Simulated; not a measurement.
Species: Fm IV. Configuration: [Rn] 5f10 6d1 (not the ground configuration).

All-electron calculation, Dirac Kohn-Sham, BLYP, spin-unpolarised, spherical densities, finite nucleus; open shells are shared between the two j in proportion to 2j + 1; Fermi nuclear charge, rms radius 5.89 fm (estimated from 0.836 A^(1/3) + 0.57 fm). Program: a radial shooting solver on a logarithmic mesh with Libxc functionals.

Energy parts (eV):
part                       energy
total                  -949145.51
kinetic                1221610.35
electron-nucleus      -2501840.00
Hartree                 346349.52
exchange-correlation    -15265.38

Orbitals (lengths in bohr, moments of r in powers of bohr; r(90%) holds 90 % of the orbital's charge):
| orbital | occ. | eigenvalue (eV) | r(90%) | small-component weight |
|---|---|---|---|---|
| 1s1/2 | 2 | -142184.0 | 0.0225 | 1.55e-01 |
| 2s1/2 | 2 | -27464.93 | 0.0789 | 3.72e-02 |
| 2p1/2 | 2 | -26606.00 | 0.0677 | 3.75e-02 |
| 2p3/2 | 4 | -20758.65 | 0.0828 | 3.05e-02 |
| 3s1/2 | 2 | -7138.569 | 0.192 | 1.29e-02 |
| 3p1/2 | 2 | -6735.846 | 0.184 | 1.29e-02 |
| 3p3/2 | 4 | -5359.438 | 0.212 | 1.09e-02 |
| 3d3/2 | 4 | -4723.932 | 0.188 | 1.07e-02 |
| 3d5/2 | 6 | -4459.445 | 0.196 | 1.03e-02 |
| 4s1/2 | 2 | -1929.091 | 0.400 | 4.85e-03 |
| 4p1/2 | 2 | -1740.893 | 0.400 | 4.75e-03 |
| 4p3/2 | 4 | -1367.215 | 0.454 | 3.95e-03 |
| 4d3/2 | 4 | -1069.575 | 0.456 | 3.74e-03 |
| 4d5/2 | 6 | -1003.233 | 0.471 | 3.55e-03 |
| 4f5/2 | 6 | -611.0138 | 0.464 | 3.21e-03 |
| 4f7/2 | 8 | -592.5842 | 0.471 | 3.14e-03 |
| 5s1/2 | 2 | -470.5467 | 0.799 | 1.69e-03 |
| 5p1/2 | 2 | -392.5289 | 0.829 | 1.59e-03 |
| 5p3/2 | 4 | -295.3981 | 0.944 | 1.28e-03 |
| 5d3/2 | 4 | -180.8584 | 1.05 | 1.07e-03 |
| 5d5/2 | 6 | -166.4036 | 1.09 | 1.00e-03 |
| 6s1/2 | 2 | -92.5883 | 1.74 | 4.26e-04 |
| 6p1/2 | 2 | -68.5412 | 1.94 | 3.49e-04 |
| 6p3/2 | 4 | -52.1392 | 2.29 | 2.51e-04 |
| 5f5/2 | 4.28571 | -40.3638 | 1.60 | 5.70e-04 |
| 5f7/2 | 5.71429 | -38.1768 | 1.65 | 5.44e-04 |
| 6d3/2 | 0.4 | -25.9346 | 3.26 | 1.26e-04 |
| 6d5/2 | 0.6 | -24.6899 | 3.40 | 1.14e-04 |

The highest occupied level is 6d5/2 at -24.690 eV. The density falls to 0.001 e/bohr^3 at r = 3.59 bohr.

The calculation behind this needed 0.21 s (wall time) on one thread (processor not recorded).
